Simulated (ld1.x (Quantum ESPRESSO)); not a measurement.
## Logarithmic derivatives: neptunium (Np), ultrasoft

| Item | Value |
| --- | --- |
| Element | neptunium |
| Generator | ld1.x (Quantum ESPRESSO) 7.5 |
| Type | ultrasoft |
| Functional | PBEsol |
| Relativity | fully relativistic |
| Frozen core | [Xe] 4f14 5d10 |
| Valence charge | 15 |
| Reference configuration | 5f3 6s2 6p6 6d2 7s2 7p0 |
| Partial waves | 6s (bound): rcut 1.80, rcutus 2.40 bohr; 7s (bound): rcut 1.80, rcutus 2.40 bohr; 6p (bound): rcut 2.55, rcutus 2.95 bohr; 7p (bound, empty): rcut 2.55, rcutus 2.95 bohr; 6d (bound): rcut 2.55, rcutus 3.10 bohr; 6d channel at 1 Ry: rcut 2.55, rcutus 3.10 bohr; 5f (bound): rcut 1.00, rcutus 1.15 bohr; 5f channel at 1.45 Ry: rcut 1.00, rcutus 1.15 bohr |
| Local potential | all-electron potential smoothed inside 2.85 bohr (lloc = -1) |
| Core correction | none |
| Augmentation charge | PSQ, radius 1.00 bohr |

Open shells are filled in proportion to 2j + 1 (rel_dist='average').

The phase is arctan(r·u′/u) with u = r·R(r), unwrapped; energies in Ry, scanned from -6 to 5 Ry. A pole is an energy at which the radial function vanishes at the test radius. The pseudo phase is shifted by a multiple of π to meet the all-electron one at the reference energy, and phase errors are pseudo minus all-electron; the curves can meet again beyond the range given. Levels narrower than the energy grid can be missing from the lists of poles.

Q: For each channel, where are the poles, and over which energies does the pseudopotential scatter like the atom?

A:

| channel | radius (bohr) | reference energy (Ry) | poles, all-electron | poles, pseudo | unbroken range about the reference energy with phases within 0.05 rad | phase error 1 Ry above the reference energy (rad) |
| --- | --- | --- | --- | --- | --- | --- |
| s | 3.36 | -0.35 | -3.85, 1.32 | -3.85, 1.33 | below 3.7 | +0.000 |
| p1/2 | 3.36 | -0.13 | -2.44, 2.21 | -2.43, -0.56, 0.66 | -0.3 to 0.0 | -0.431 |
| p3/2 | 3.36 | -0.08 | -1.62, 2.96 | -1.62, -1.38, 2.56 | -1.3 to 0.5 | -0.107 |
| d3/2 | 3.36 | -0.26 | 0.29, 4.86 | 0.28, 4.71 | -0.3 to 1.9 | -0.000 |
| d5/2 | 3.36 | -0.21 | 0.41 | 0.41 | below 2.2 | +0.000 |
| f5/2 | 3.36 | -0.58 | -0.54, 2.89 | -0.54, 2.90 | below 4.7 | +0.000 |
| f7/2 | 3.36 | -0.51 | -0.46, 2.94 | -0.46, 2.95 | below 4.8 | +0.000 |

An occupied level of the Bessel-basis test differs from the generator's by 0.05 Ry, so cutoffs and ghosts were not judged. Its overlap operator is not positive definite in a basis up to 400 Ry (lowest eigenvalue p1/2 -8.11, p3/2 -0.48, d3/2 -1.79, d5/2 -0.33), so the file is unfit for use: the generalised eigenproblem breaks down once the basis is large enough, and its test numbers describe a broken file.

Phases in the f7/2 channel:

```
E (Ry)  all-electron  pseudo
 -6.00         1.453   1.453
 -5.48         1.448   1.448
 -4.96         1.442   1.442
 -4.44         1.435   1.435
 -3.92         1.427   1.427
 -3.40         1.417   1.417
 -2.88         1.405   1.405
 -2.36         1.390   1.390
 -1.84         1.369   1.369
 -1.32         1.336   1.336
 -0.80         1.253   1.253
 -0.28        -1.784  -1.784
  0.24        -1.937  -1.936
  0.76        -2.218  -2.218
  1.28        -3.425  -3.425
  1.80        -4.374  -4.374
  2.32        -4.598  -4.597
  2.84        -4.698  -4.697
  3.36        -4.768  -4.766
  3.88        -4.840  -4.836
  4.40        -4.954  -4.940
  4.92        -5.293  -5.212
```

Time and hardware: the run behind this took 4.4 s of wall time on one thread (processor not recorded).
